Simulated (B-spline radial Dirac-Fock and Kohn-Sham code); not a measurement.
Magnetic form factor of the 4f shell of Pu⁴⁷⁺

System: Pu⁴⁷⁺, 1s2 2s2 2p6 3s2 3p6 3d10 4s2 4p6 4d10 4f1.

Calculated with a radial finite-basis atomic code, using Dirac-Fock densities. ⟨j_K⟩ is the integral of the 4f radial density with the spherical Bessel function j_K(4πsr), s = sin θ/λ.

Hund's rules give S = 1/2, L = 3, J = 5/2 for 4f1, so g = 0.857, and the dipole approximation is F = ⟨j0⟩ + C₂⟨j2⟩ with C₂ = (2 − g)/g = 1.333.

```
s (Å⁻¹)    ⟨j0⟩    ⟨j2⟩    ⟨j4⟩    ⟨j6⟩  F (dipole)
      0  1.0000  0.0000  0.0000  0.0000      1.0000
   0.05  0.9983  0.0007  0.0000  0.0000      0.9992
    0.1  0.9931  0.0027  0.0000  0.0000      0.9968
   0.15  0.9846  0.0062  0.0000  0.0000      0.9928
    0.2  0.9727  0.0108  0.0000  0.0000      0.9872
   0.25  0.9577  0.0168  0.0001  0.0000      0.9801
    0.3  0.9396  0.0238  0.0002  0.0000      0.9714
   0.35  0.9187  0.0320  0.0004  0.0000      0.9613
    0.4  0.8951  0.0410  0.0007  0.0000      0.9498
   0.45  0.8690  0.0509  0.0011  0.0000      0.9369
    0.5  0.8406  0.0615  0.0016  0.0000      0.9227
    0.6  0.7783  0.0843  0.0032  0.0001      0.8907
    0.7  0.7101  0.1081  0.0056  0.0002      0.8543
    0.8  0.6382  0.1320  0.0089  0.0004      0.8142
    0.9  0.5647  0.1549  0.0133  0.0007      0.7712
      1  0.4914  0.1759  0.0188  0.0012      0.7259
    1.1  0.4202  0.1942  0.0254  0.0020      0.6791
    1.2  0.3524  0.2092  0.0328  0.0031      0.6314
    1.4  0.2315  0.2285  0.0498  0.0064      0.5362
    1.6  0.1339  0.2331  0.0680  0.0114      0.4448
```

Radial moments of the shell: ⟨r²⟩ = 0.09369, ⟨r⁴⟩ = 0.01377, ⟨r⁶⟩ = 0.002932 in powers of bohr.
